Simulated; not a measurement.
Basis-set extrapolation for C₂H₅FNSi, SMILES `C=C[Si](N)F` radical (PBE0-D4/def2-TZVP geometry, frozen core). Multiplicity 2, UHF reference.

|  | def2-TZVPP | def2-QZVPP |
| --- | --- | --- |
| HF | -521.624499 | -521.645268 |
| MP2 correlation | -0.875609 | -0.944603 |
| CCSD(T) correlation | -0.946918 | not run |

Energies in hartree. Use E(X) = E(∞) + A·exp(−7.88·√X) for Hartree–Fock and E(X) = E(∞) + B·X^(−2.97) for correlation, with X = 3 and 4, and add CCSD(T) minus MP2 of the smaller set to the MP2 limit.

Problem. What is the CCSD(T) energy at the basis-set limit?

Solution. HF limit: -521.645268 + (-0.020769) × 0.13774 = -521.64813. MP2 limit: -0.944603 + (-0.068994) × 0.74074 = -0.99571. Higher-order term: -0.946918 − (-0.875609) = -0.07131. Total: -522.71515 hartree, 377.4 kJ/mol below CCSD(T)/def2-TZVPP.

Wall-clock times of runs on this molecule (10 atoms): MP2/def2-QZVPP single point, 6 s; PBE0-D4/def2-TZVP relaxation, 31 s. They ran on one NVIDIA H100 GPU, with 2 threads of AMD EPYC 7R13. The hosts and some GPUs were shared with other jobs. The program was a development build.
